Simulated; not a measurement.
The numbers below are computed, except where a source is named.
Sb3+, 48 electrons, occupied as [Kr] 4d10 5s2. Level of theory: scalar-relativistic Kohn-Sham, PBE, spin-unpolarised, spherical densities, finite nucleus; Fermi nuclear charge, rms radius 4.6802 fm (a radial shooting solver on a logarithmic mesh with Libxc functionals).

Normalised radial functions P(r) = r R(r), r in bohr:

r	4p	4d	5p
0.002383	0.0049	0.0000	0.0017
0.0037	0.0107	0.0001	0.0037
0.005745	0.0230	0.0003	0.0080
0.00892	0.0487	0.0011	0.0168
0.01396	0.1003	0.0037	0.0346
0.02168	0.1904	0.0120	0.0658
0.03366	0.3221	0.0362	0.1111
0.05268	0.4455	0.1009	0.1534
0.0818	0.3963	0.2379	0.1353
0.127	-0.0093	0.4456	-0.0064
0.1972	-0.5866	0.5743	-0.2033
0.3087	-0.5172	0.2971	-0.1617
0.4793	0.5273	-0.4481	0.2104
0.7442	1.2480	-1.0442	0.3387
1.165	0.7831	-0.8949	-0.1853
1.808	0.1857	-0.3876	-0.7118
2.808	0.0134	-0.0764	-0.6071
4.36	0.0002	-0.0047	-0.1870
6.824	0.0000	0.0000	-0.0137
10.6	0.0000	0.0000	-0.0001

4p: eigenvalue -131.23 eV, 2 radial nodes at r = 0.126, 0.395 bohr, <r> = 0.851 bohr, 90 % of the charge inside 1.25 bohr. 4d: eigenvalue -62.777 eV, 1 radial node at r = 0.376 bohr, <r> = 1.02 bohr, 90 % of the charge inside 1.57 bohr. 5p (empty): eigenvalue -28.861 eV, 3 radial nodes at r = 0.125, 0.382, 1.03 bohr, <r> = 2.36 bohr, 90 % of the charge inside 3.42 bohr.

The calculation behind this took 0.16 s (wall time) on one thread (processor not recorded).
